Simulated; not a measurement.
Reactions of `CO[Si](N)(O)O`.

Isolated molecules relaxed with PBE0-D4/def2-TZVP; ΔE leaves out vibrations. CCSD(T)/CBS is the MP2 limit (def2-TZVPP, def2-QZVPP) plus CCSD(T) − MP2 in def2-TZVPP, frozen cores. This one scheme is used for every species. DFT in def2-TZVPP. B3LYP here is the variant with VWN-RPA as its local correlation; programs differ in this. Open shells (•) are unrestricted, without spin–orbit coupling. For Se outer-core shells are correlated without core-valence functions, which leaves a few kJ/mol of doubt a bond. Scalar relativity is left out up to krypton. Each species was taken in one conformer, which may not be the lowest.

```tsv
reaction	r2SCAN-D4 (eV)	ωB97M-V (eV)	B3LYP-D4 (eV)	CCSD(T)/CBS(def2) (eV)
`CO[Si](N)(O)O` + `[SiH3]OCCS` → `CO[Si](O)(O)O[SiH3]` + `NCCS`	-0.79	-0.79	-0.80	-0.82
`CO[Si](N)(O)O` + H₂O → `CO[Si](O)(O)O` + NH₃	-0.44	-0.42	-0.42	-0.40
`CO[Si](N)(O)O` → `N[SiH](O)O` + `C=O`	2.43	2.37	2.29	2.36
`CO[Si](N)(O)O` + SiH₄ → `CO[Si](N)(O)[SiH3]` + H₂O	1.32	1.40	1.32	1.32
`CO[Si](N)(O)O` + H₂O → `N[Si](O)(O)O` + CH₃OH	0.00	0.00	0.02	0.03
`CO[Si](N)(O)O` → `CON` + `O[Si]O`	5.68	5.47	5.42	5.65
`CO[Si](N)(O)O` → `NO` + `CO[Si]O`	5.87	5.64	5.58	5.82
`CO[Si](N)(O)O` → `C[O]`• + `N[Si](O)O`•	5.15	5.57	5.24	5.64
`CO[Si](N)(O)O` + `C=[Se]` → `CC=[Se]` + `N[Si](O)(O)O`	-0.89	-0.83	-0.80	-0.84
`CO[Si](N)(O)O` + `CC(O)S` → `COC(C)S` + `N[Si](O)(O)O`	-0.33	-0.29	-0.29	-0.31
```

Largest T1 diagnostic: 0.019, for `C[O]`•.

Wall times of runs on species here (3 to 15 atoms): PBE0-D4/def2-TZVPP single point (23 runs), 0.2 to 8 s each on 2 to 4 threads, plus one NVIDIA H100 GPU for 3 of the runs; PBE0-D4/def2-TZVP vibrational analysis (20 runs), 0.8 s to 5 min each on 2 to 4 threads. They ran on various AMD EPYC, Arm Neoverse and Intel Xeon processors (where recorded). Some hosts and some GPUs were shared, and the program was a development build.
